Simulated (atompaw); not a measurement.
## Scattering properties, PAW (atompaw) potential for zirconium

```json
{
 "Element": "Zr (Z = 40)",
 "Generator": "atompaw 4.2.0.5",
 "Type": "PAW",
 "Functional": "PBEsol",
 "Relativity": "scalar-relativistic",
 "Frozen core": "[Kr]",
 "Valence charge": "4",
 "Reference configuration": "4d2 5s0 5p0 (charge +2)",
 "Partial waves": "5s (bound, empty): rc 3.00 bohr; 5s channel at 1.4 Ry: rc 3.00 bohr; 5p (bound, empty): rc 3.00 bohr; 5p channel at -0.4 Ry: rc 3.00 bohr; 4d (bound): rc 2.85 bohr; 4d channel at -0.6 Ry: rc 2.85 bohr",
 "Local potential": "ultrasoft scheme with l = 3 at 0 Ry, radius 2.75 bohr",
 "Core correction": "smooth core density matched at 2.35 bohr",
 "Augmentation charge": "sinc compensation charge, radius 2.54 bohr; PAW radius 3.00 bohr; waves and projectors: custom rrkj gramschmidtortho"
}
```

The phase is arctan(r·u′/u) with u = r·R(r), unwrapped; energies in Ry, scanned from -3 to 5 Ry. A pole is an energy at which the radial function vanishes at the test radius. The pseudo phase is shifted by a multiple of π to meet the all-electron one at the reference energy, and phase errors are pseudo minus all-electron; the curves can meet again beyond the range given. Levels narrower than the energy grid can be missing from the lists of poles. Where the grid stepped over a known ghost or core level, its pole and its step of π were put in at the level’s energy.

Task: For each channel, where are the poles, and over which energies does the pseudopotential scatter like the atom?

Result:

```json
{"channel": "s", "radius (bohr)": "3.02", "reference energy (Ry)": "-1.17", "poles, all-electron": "0.61", "poles, pseudo": "-1.19, 0.61", "unbroken range about the reference energy with phases within 0.05 rad": "-1.2 to 3.1", "phase error 1 Ry above the reference energy (rad)": "-0.001"}
{"channel": "p", "radius (bohr)": "3.02", "reference energy (Ry)": "-0.84", "poles, all-electron": "1.61", "poles, pseudo": "-1.39, 1.72", "unbroken range about the reference energy with phases within 0.05 rad": "-1.4 to 3.3", "phase error 1 Ry above the reference energy (rad)": "+0.002"}
{"channel": "d", "radius (bohr)": "3.02", "reference energy (Ry)": "-1.27", "poles, all-electron": "-0.93, 3.49", "poles, pseudo": "-0.93, 2.25", "unbroken range about the reference energy with phases within 0.05 rad": "below 0.5", "phase error 1 Ry above the reference energy (rad)": "-0.001"}
```

Note: ghost states, extra bound levels that the all-electron valence spectrum of the same l lacks: p at -19.1 eV, s at -16.1 eV. A true bound ghost makes a file unfit for plane-wave use.

Phases in the p channel:

```csv
E (Ry),all-electron,pseudo
-3.00,1.374,4.471
-2.76,1.342,4.454
-2.52,1.314,4.433
-2.28,1.284,4.407
-2.04,1.248,4.374
-1.80,1.201,4.328
-1.56,1.137,4.259
-1.32,1.040,1.056
-1.08,0.879,0.880
-0.84,0.580,0.580
-0.60,0.027,0.027
-0.36,-0.616,-0.616
-0.12,-1.009,-1.009
0.12,-1.215,-1.214
0.36,-1.334,-1.331
0.60,-1.410,-1.407
0.84,-1.464,-1.459
1.08,-1.505,-1.499
1.32,-1.538,-1.530
1.56,-1.566,-1.556
1.80,-1.590,-1.578
2.04,-1.613,-1.598
2.28,-1.635,-1.617
2.52,-1.658,-1.635
2.76,-1.682,-1.654
3.00,-1.708,-1.673
3.24,-1.739,-1.694
3.48,-1.777,-1.718
3.72,-1.828,-1.746
3.96,-1.900,-1.782
4.20,-2.015,-1.831
4.44,-2.224,-1.904
4.68,-2.661,-2.026
4.92,-3.410,-2.272
```

The atompaw run behind this took 1.9 s of wall time on one thread (processor not recorded).
